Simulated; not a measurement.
The gradient vanishes at this geometry of [SiH5]− (point group C4v).

```xyz
6

Si    -0.0183     0.0000     0.0225
H      0.9318     0.0000    -1.1445
H      0.6143     1.0866     0.9666
H     -1.0711     1.0866    -0.4055
H     -1.0711    -1.0866    -0.4055
H      0.6143    -1.0866     0.9666
```
Charge -1, spin multiplicity 1.

**Question.** A frequency calculation with Hartree-Fock/def2-TZVPD, restricted as run follows. What does it show?

**Answer.** First-order saddle, 494i cm⁻¹. Vibrational wavenumbers (cm⁻¹): 494i, 989, 989, 1044, 1143, 1143, 1382, 1390, 1749, 1749, 1942, 2139. The lowest imaginary mode moves mainly H3, H6, H5, H4. Stepping along it and relaxing lowers the energy by 3.33 kcal/mol: the bonds are kept, in a shape that is trigonal bipyramidal (that point against this one: H–Si 1.52/1.62 against 1.50/1.57 Å; sorted bond angles differing by up to 36°), and the point group is then D3h (minimum).
